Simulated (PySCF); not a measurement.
**Steps of a relaxation of [Ta(NC)4]−**

[Ta(NC)4]− (triplet). PySCF 2.14.0, UKS B3LYP, Ta def2-SVP with ECP60, N def2-SVP, C def2-SVP; non-relativistic Hamiltonian with scalar-relativistic core potentials where named; density fitting; no spin-orbit coupling. Origin of the start: template. Columns: position (Å) and force (eV/Å). Energies are counted from the last step; some of the 4 steps are shown. Forces carry noise of the integration grid, about 0.01 to 0.03 eV/Å.

Run from Python with OMP_NUM_THREADS=4. Where DIIS fails, smearing, a level shift and second-order steps follow.
It took 15 s on 4 threads of AMD EPYC 9R45 96-Core Processor (Zen 5), with other jobs on the host, from the converged density of the start.

```xyz
9
step 0  E = 0.098 eV
Ta    0.0000    0.0000    0.0000     0.00    0.00    0.00
N     1.1598    1.1598    1.1598    -0.07   -0.07   -0.07
C     1.8411    1.8411    1.8411     0.60    0.60    0.60
N    -1.1598   -1.1598    1.1598     0.07    0.07   -0.07
C    -1.8411   -1.8411    1.8411    -0.60   -0.60    0.60
N     1.1598   -1.1598   -1.1598    -0.07    0.07    0.07
C     1.8411   -1.8411   -1.8411     0.60   -0.60   -0.60
N    -1.1598    1.1598   -1.1598     0.07   -0.07    0.07
C    -1.8411    1.8411   -1.8411    -0.60    0.60   -0.60
```

```xyz
9
step 1  E = 0.027 eV
Ta    0.0000    0.0000    0.0000     0.00    0.00    0.00
N     1.1733    1.1733    1.1733     0.60    0.60    0.60
C     1.8636    1.8636    1.8636    -0.38   -0.38   -0.38
N    -1.1733   -1.1733    1.1733    -0.60   -0.60    0.60
C    -1.8636   -1.8636    1.8636     0.38    0.38   -0.38
N     1.1733   -1.1733   -1.1733     0.60   -0.60   -0.60
C     1.8636   -1.8636   -1.8636    -0.38    0.38    0.38
N    -1.1733    1.1733   -1.1733    -0.60    0.60   -0.60
C    -1.8636    1.8636   -1.8636     0.38   -0.38    0.38
```

```xyz
9
step 2  E = 0.000 eV
Ta    0.0000    0.0000    0.0000     0.00    0.00    0.00
N     1.1848    1.1848    1.1848     0.05    0.05    0.05
C     1.8709    1.8709    1.8709    -0.02   -0.02   -0.02
N    -1.1848   -1.1848    1.1848    -0.05   -0.05    0.05
C    -1.8709   -1.8709    1.8709     0.02    0.02   -0.02
N     1.1848   -1.1848   -1.1848     0.05   -0.05   -0.05
C     1.8709   -1.8709   -1.8709    -0.02    0.02    0.02
N    -1.1848    1.1848   -1.1848    -0.05    0.05   -0.05
C    -1.8709    1.8709   -1.8709     0.02   -0.02    0.02
```

**Question.** Where does the relaxation end?

**Answer.** It converges at step 3 in Td:
```xyz
9
step 3  E = 0
Ta    0.0000    0.0000    0.0000
N     1.1865    1.1865    1.1865
C     1.8724    1.8724    1.8724
N    -1.1865   -1.1865    1.1865
C    -1.8724   -1.8724    1.8724
N     1.1865   -1.1865   -1.1865
C     1.8724   -1.8724   -1.8724
N    -1.1865    1.1865   -1.1865
C    -1.8724    1.8724   -1.8724
```

**Question.** How did the contacts change?

**Answer.** 
```tsv
contact	start (Å)	end (Å)
Ta1–N2 (NC)	2.009	2.055
Ta1–N4 (NC)	2.009	2.055
Ta1–N6 (NC)	2.009	2.055
Ta1–N8 (NC)	2.009	2.055
```


Open shells may have lower solutions than the one found.
